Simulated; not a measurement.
# Relaxing a trial structure of CH6GaInSi

The starting geometry of this gas-phase singlet was optimised with GFN2-xTB.

```yaml
atoms:
  - { symbol: C, position_ang: [-1.5761, 0.4032, 2.0835] }
  - { symbol: Ga, position_ang: [-0.6281, 2.0600, 1.4931] }
  - { symbol: In, position_ang: [-2.3227, -0.1383, 4.2789] }
  - { symbol: Si, position_ang: [-0.4870, -1.0564, 1.5535] }
  - { symbol: H, position_ang: [-0.6001, -2.1576, 2.5857] }
  - { symbol: H, position_ang: [-0.8932, -1.6808, 0.2792] }
  - { symbol: H, position_ang: [0.9522, -0.7329, 1.4714] }
  - { symbol: H, position_ang: [-2.4886, 0.3852, 1.4529] }
  - { symbol: H, position_ang: [-1.2943, 3.2733, 0.6710] }
  - { symbol: H, position_ang: [0.8610, 2.4578, 1.9357] }
```

**Question.** Predict what it relaxes into with PBE0-D3(BJ)/def2-SVP.

**Answer.** It keeps its bonds.

The energy falls by 0.22 eV over 9 steps:

```
step  E − E(last) (eV)
   1             0.224
   2             0.064
   3             0.030
   4             0.018
   5             0.014
   6             0.004
   7             0.001
   8             0.000
   9             0.000
```

Final geometry (Å):

```xyz
10

C    -1.4905    0.4332    1.8671
Ga   -0.6539    2.1370    1.5262
In   -2.1970    0.0092    4.0438
Si   -0.4799   -1.0949    1.5637
H    -0.6837   -2.1012    2.6895
H    -0.8412   -1.8347    0.3130
H     0.9896   -0.8138    1.5641
H    -2.4808    0.3944    1.3731
H    -1.5220    3.3602    1.0422
H     0.8824    2.3242    1.8224
```

Frequencies at the end are all real (lowest 68 cm⁻¹). Atoms past krypton carry core potentials, without spin–orbit terms. Run with an electronic-structure code, 31 s on 2 threads of Intel(R) Xeon(R) Platinum 8375C CPU @ 2.90GHz (Ice Lake), on a shared host.
